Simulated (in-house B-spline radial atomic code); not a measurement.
Whole-atom quantities along the 87-electron series, configuration 1s2 2s2 2p6 3s2 3p6 3d10 4s2 4p6 4d10 4f14 5s2 5p6 5d10 5f5/2(1) 6s2 6p6. Breit and QED terms are first order and not part of the total energy; the density at the nucleus is averaged over the nuclear charge. Computed with an all-electron radial atomic-structure program (B-spline basis): Dirac-Hartree-Fock, jj configuration that fills j = l - 1/2 first, finite nuclei.

```json
{"ion": "Th3+", "Z": "90", "E/Z² (Eh)": "-3.2727", "Σ<r²> (bohr²)": "52.459", "n(0)/Z³ (bohr⁻³)": "6.3188", "Lamb diamagnetic shielding (ppm)": "13407.6", "repulsion over attraction": "0.1386", "Breit energy (eV)": "919.33", "self-energy (eV)": "838.83", "vacuum polarisation (eV)": "-191.75"}
{"ion": "Pa4+", "Z": "91", "E/Z² (Eh)": "-3.2933", "Σ<r²> (bohr²)": "47.622", "n(0)/Z³ (bohr⁻³)": "6.6887", "Lamb diamagnetic shielding (ppm)": "13664.3", "repulsion over attraction": "0.13738", "Breit energy (eV)": "957", "self-energy (eV)": "879.46", "vacuum polarisation (eV)": "-204.4"}
{"ion": "U5+", "Z": "92", "E/Z² (Eh)": "-3.3138", "Σ<r²> (bohr²)": "43.719", "n(0)/Z³ (bohr⁻³)": "6.9205", "Lamb diamagnetic shielding (ppm)": "13923.1", "repulsion over attraction": "0.13614", "Breit energy (eV)": "995.77", "self-energy (eV)": "921.89", "vacuum polarisation (eV)": "-217.43"}
{"ion": "Np6+", "Z": "93", "E/Z² (Eh)": "-3.3345", "Σ<r²> (bohr²)": "40.437", "n(0)/Z³ (bohr⁻³)": "7.357", "Lamb diamagnetic shielding (ppm)": "14187.6", "repulsion over attraction": "0.13486", "Breit energy (eV)": "1035.94", "self-energy (eV)": "966.36", "vacuum polarisation (eV)": "-231.85"}
```

Run times: 4 timed runs behind this took 1.2 to 1.8 s of wall time each, on one thread (processor not recorded).
